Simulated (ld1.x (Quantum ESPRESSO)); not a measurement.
**PBE TM dataset for hydrogen (H), non-relativistic all-electron reference.**

* Element: H (Z = 1)
* Generator: ld1.x (Quantum ESPRESSO) 7.5
* Type: norm-conserving Troullier–Martins (Kleinman–Bylander form)
* Functional: PBE
* Relativity: non-relativistic
* Frozen core: none
* Valence charge: 1
* Reference configuration: 1s1
* Partial waves: 2p channel at 0.2 Ry: rc 0.60 bohr; 1s (bound): rc 0.65 bohr
* Local potential: the s channel
* Core correction: none

All-electron outer shells of the reference configuration (PBE, non-relativistic, ld1.x):

```csv
shell,level (eV),outermost node (bohr),outermost maximum (bohr)
1s,-6.49,–,1.03
```

Calculated quality:

```json
{
 "Cutoffs needed": "35 Ry and 80 Ry (the cutoffs (Ry, on a coarse ladder) from which the occupation-weighted sum of valence levels, in a spherical-Bessel basis at the reference potential, stays within 10 and 1 mRy of its value at 400 Ry)",
 "Ghost test": "no extra level below or beside the all-electron valence levels (p, s, d, f tested) (spherical-Bessel basis up to 400 Ry, 20 bohr box)"
}
```

Generation and tests took about 0.25 s on one core of a shared server CPU.
